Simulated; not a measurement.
Consider the cleavage of the Si–Si bond: `N[C@H]1O[Si@@H]1[SiH3]` + `N[SiH](N)Cl` → `N[SiH](Cl)N[SiH3]` + `NC1O[SiH2]1`.

Gas-phase electronic energies from the program, PBE0-D4/def2-TZVP geometries. CCSD(T)/CBS is the MP2 limit (def2-TZVPP, def2-QZVPP) plus CCSD(T) − MP2 in def2-TZVPP, frozen cores. Functionals use def2-TZVPP. B3LYP here is the variant with VWN-RPA as its local correlation; programs differ in this. Each species was taken in one conformer, which may not be the lowest.

`N[C@H]1O[Si@@H]1[SiH3]`:

Cartesian coordinates in Å:
```
N -1.237 -2.044 -0.884
C -0.559 -0.818 -0.863
O -1.344 0.409 -0.511
Si -0.154 0.146 0.628
Si 1.601 1.678 0.760
H -1.908 -2.101 -1.640
H -1.698 -2.266 -0.012
H -0.008 -0.640 -1.784
H -0.632 -0.375 1.938
H 2.701 1.098 1.575
H 2.097 1.974 -0.609
H 1.142 2.939 1.403
```

`N[SiH](N)Cl`:

```xyz
9

N    -0.985    0.909    0.554
Si   -0.184   -0.484    0.004
N     1.223    0.009   -0.808
Cl    0.080   -1.614    1.722
H    -1.598    0.877    1.349
H    -1.201    1.664   -0.076
H    -0.891   -1.392   -0.930
H     1.687   -0.617   -1.445
H     1.868    0.648   -0.371
```

`N[SiH](Cl)N[SiH3]`:

```xyz
12

N     1.709   -1.587   -0.098
Si    0.587   -0.616    0.728
Cl   -1.205   -1.526    1.233
N     0.117    0.685   -0.270
Si   -1.445    1.404   -0.500
H     1.500   -1.954   -1.013
H     2.316   -2.203    0.419
H     1.220   -0.263    2.018
H     0.875    1.137   -0.763
H    -2.368    0.527   -1.264
H    -2.088    1.747    0.793
H    -1.217    2.649   -1.281
```

`NC1O[SiH2]1`:

```xyz
9

N     1.068    0.797   -0.783
C     0.180    0.532    0.265
O     0.341   -0.777    1.012
Si   -1.136   -0.714    0.269
H     2.016    0.951   -0.461
H     1.070    0.094   -1.507
H     0.150    1.344    0.989
H    -2.347   -0.630    1.118
H    -1.341   -1.598   -0.903
```

```tsv
level	ΔE (kcal/mol)	difference from CCSD(T)/CBS
PBE-D4	-7.1	5.1
r2SCAN-D4	-10.2	2.0
PBE0-D4	-8.7	3.5
B3LYP-D4	-11.7	0.5
B2PLYP	-12.2	0.0
B3LYP	-10.6	1.6
CCSD(T)/def2-TZVPP	-12.3	-0.1
MP2/def2-QZVPP	-14.3	-2.1
SCS-MP2/def2-QZVPP	-14.7	-2.5
MP2/CBS(def2)	-14.1	-1.9
CCSD(T)/CBS	-12.2	0
```

Largest T1 diagnostic among the species: 0.015.

The D4 term adds −1.2 kcal/mol with B3LYP and −0.6 kcal/mol with PBE0; it sums over pairs of atoms, weighted by their polarisabilities, and B3LYP, whose exchange is more repulsive, gets the larger term. From PBE to PBE0 (25 % exact exchange), in def2-TZVPP and without D4, ΔE moves by −1.8 kcal/mol. In def2-TZVPP, CCSD(T) changes the Hartree–Fock value by +2.9 kcal/mol (the triples alone add +0.4 kcal/mol) and MP2 changes it by +1.0 kcal/mol.

CCSD(T)/CBS has its own doubt, a few kJ/mol and more with outer-core shells, so smaller differences from it don't rank the levels.

Wall times of runs on species here (9 to 12 atoms): PBE-D4/def2-TZVPP single point (4 runs), 2.8 to 3.6 s each; PBE0-D4/def2-TZVPP single point (4 runs), 3.1 to 5.5 s each; B3LYP-D4/def2-TZVPP single point (4 runs), 4.7 to 7.5 s each; MP2/def2-QZVPP single point (4 runs), 21 to 30 s each; PBE0-D4/def2-TZVP vibrational analysis (3 runs), 2 to 3.1 min each; CCSD(T)/def2-TZVPP single point (4 runs), 77 s to 3.5 min each. They ran on 2 to 4 threads of AMD EPYC 7R43 or Arm Neoverse V1 (where recorded). Some hosts were shared with other jobs. The program was a development build.
